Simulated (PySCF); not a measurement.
This PySCF input asks for the NMR shieldings of SMILES CN1C=CN(C)[P+]1(C)C, [C6H14N2P]+; the geometry comes from GFN2-xTB.

```python
import basis_set_exchange as bse
import numpy as np
from pyscf import gto, dft
from pyscf.prop import nmr

atoms = """
C    -1.667999    1.933445   -0.761078
N    -0.441597    1.243856   -0.413999
C     0.814927    1.891670   -0.389594
C     1.797460    1.077891   -0.022441
N     1.336949   -0.226257    0.270760
C     2.226670   -1.297126    0.672288
P    -0.292528   -0.331649    0.046700
C    -0.793915   -1.518531   -1.247153
C    -1.211769   -0.755678    1.566776
H    -1.587174    2.378550   -1.754295
H    -1.886655    2.724076   -0.040515
H    -2.494147    1.223297   -0.764163
H     0.871688    2.925932   -0.662394
H     2.842256    1.293666    0.072403
H     2.788241   -1.012525    1.563523
H     1.641395   -2.187165    0.899840
H     2.933707   -1.536362   -0.124465
H    -0.491340   -2.525115   -0.961795
H    -1.875531   -1.504748   -1.371682
H    -0.314269   -1.250434   -2.188190
H    -0.885459   -0.108342    2.380313
H    -2.279295   -0.615628    1.402603
H    -1.036365   -1.795839    1.836638
"""
names = dict.fromkeys(["C", "N", "P", "H"], "pcSseg-1")
basis = {el: gto.basis.parse(bse.get_basis(n, elements=[el], fmt="nwchem")) for el, n in names.items()}
mol = gto.M(atom=atoms, basis=basis, charge=1, verbose=0)
mf = dft.RKS(mol, xc="PBE0")
mf.grids.level = 2
mf.grids.alignment = dft.numint.BLKSIZE   # the property module wants whole blocks of grid points
mf.conv_tol = 1e-9
mf.kernel()

calc = nmr.RKS(mf)   # GIAO
C = mf.mo_coeff
Co = C[:, mf.mo_occ > 0]
resp = mf.gen_response(singlet=True, hermi=2)
def vind(x):   # induced exchange potential for any number of trial vectors
    d = np.einsum("pi,xij,qj->xpq", C, 2 * x.reshape(-1, C.shape[1], Co.shape[1]), Co, optimize=True)
    return np.einsum("xpq,pi,qj->xij", resp(d - d.transpose(0, 2, 1)), C, Co, optimize=True).ravel()
mo1, _ = nmr.rhf.solve_mo1(calc, with_cphf=vind)
sigma = calc.kernel(mo1)
for i, s in enumerate(sigma):   # ppm
    w = np.linalg.eigvalsh((s + s.T) / 2)
    print("%2d %-2s iso %8.1f  s11 %8.1f  s22 %8.1f  s33 %8.1f" % (i, mol.atom_pure_symbol(i), w.mean(), *w))
```

Q: What are the results?

A: 
```
 0 C  iso    155.7  s11    132.4  s22    144.4  s33    190.2
 1 N  iso    199.3  s11    161.9  s22    166.9  s33    269.3
 2 C  iso     61.8  s11    -29.0  s22     93.6  s33    120.9
 3 C  iso     61.9  s11    -29.0  s22     93.6  s33    121.0
 4 N  iso    199.4  s11    161.9  s22    167.1  s33    269.2
 5 C  iso    155.7  s11    132.4  s22    144.5  s33    190.3
 6 P  iso    261.6  s11    184.3  s22    267.9  s33    332.5
 7 C  iso    167.1  s11    147.4  s22    158.5  s33    195.5
 8 C  iso    167.2  s11    147.5  s22    158.5  s33    195.5
 9 H  iso     28.3  s11     23.5  s22     25.5  s33     35.8
10 H  iso     28.3  s11     23.6  s22     25.5  s33     35.8
11 H  iso     28.9  s11     23.6  s22     28.2  s33     35.0
12 H  iso     25.4  s11     22.6  s22     26.3  s33     27.4
13 H  iso     25.4  s11     22.6  s22     26.3  s33     27.4
14 H  iso     28.3  s11     23.5  s22     25.5  s33     35.8
15 H  iso     28.9  s11     23.6  s22     28.2  s33     35.0
16 H  iso     28.3  s11     23.6  s22     25.4  s33     35.9
17 H  iso     29.5  s11     25.6  s22     27.8  s33     35.2
18 H  iso     29.5  s11     25.6  s22     27.6  s33     35.2
19 H  iso     29.8  s11     25.8  s22     27.2  s33     36.5
20 H  iso     29.8  s11     25.7  s22     27.2  s33     36.5
21 H  iso     29.5  s11     25.6  s22     27.8  s33     35.2
22 H  iso     29.5  s11     25.6  s22     27.6  s33     35.3
```

These numbers come from an equivalent density-fitted implementation of the same equations, which agrees with the script to about 0.01 ppm for H and up to a few tenths of a ppm for heavy atoms, so last digits may differ.

Q: Turn these shieldings into chemical shifts. Scale: TMS for 13C (σ = 186.93 ppm) and 1H (σ = 31.72 ppm); 15N (σ = 267.73 ppm) against NH3; H3PO4 for 31P (σ = 318.38 ppm) (reference shieldings calculated alike).

A: Averaging equivalent atoms: C 2/3: 125.1; C 0/5: 31.2; C 7/8: 19.8; N 1/4: 68.4; P 6: 56.8; H 12/13: 6.28; H 9/10/11/14/15/16: 3.22; H 17/18/19/20/21/22: 2.11 ppm. Experimental scales use liquid or dissolved standards, which lie at an offset from isolated NH3 (liquid NH3: subtract about 20 ppm) and H3PO4.

Size and cost of the density-fitted run: 230 basis functions, 58 s wall time on 1 thread of an Arm Neoverse V1, shared host.
